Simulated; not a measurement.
Values are calculated unless marked as measured or tabulated.
Lr3+, 100 electrons, occupied as [Rn] 5f13 7p1 (not the ground configuration). Level of theory: scalar-relativistic Kohn-Sham, PBE, spin-polarised, spherical densities, point nucleus; open shells are filled with parallel spins first (spin-orbit coupling, left out, can overturn this in heavy ions) (a radial shooting solver on a logarithmic mesh with Libxc functionals).

Unscreened Slater integrals over Kohn-Sham orbitals (hartree). They are taken over the spin-up orbitals.

\begin{tabular}{lr}
integral & value \\ \hline
F0(7p,7p) & 0.25954 \\
F2(7p,7p) & 0.14517 \\
F0(7p,5f) & 0.33366 \\
F2(7p,5f) & 0.059659 \\
G2(7p,5f) & 0.015876 \\
G4(7p,5f) & 0.014320 \\
F0(7p,6p) & 0.32094 \\
F2(7p,6p) & 0.088695 \\
G0(7p,6p) & 0.016150 \\
G2(7p,6p) & 0.022891 \\
F0(7p,6s) & 0.32868 \\
G1(7p,6s) & 0.030291 \\
F0(5f,5f) & 0.95326 \\
F2(5f,5f) & 0.47649 \\
F4(5f,5f) & 0.31285 \\
F6(5f,5f) & 0.23045 \\
F0(5f,6p) & 0.71632 \\
F2(5f,6p) & 0.30331 \\
G2(5f,6p) & 0.17888 \\
G4(5f,6p) & 0.13524 \\
F0(5f,6s) & 0.84004 \\
G3(5f,6s) & 0.24806 \\
F0(6p,6p) & 0.62164 \\
F2(6p,6p) & 0.34126 \\
F0(6p,6s) & 0.68308 \\
G1(6p,6s) & 0.41206 \\
F0(6s,6s) & 0.77829 \\
\end{tabular}

Derived for the open shells (J is the average intra-shell exchange parameter used in DFT+U). 5f: F4/F2 = 0.657, F6/F2 = 0.484, J = (286 F2 + 195 F4 + 250 F6)/6435 = 0.03961 hartree. 7p: J = F2/5 = 0.02903 hartree.

Time and hardware: the calculation behind this took 0.38 s on one thread (processor not recorded).
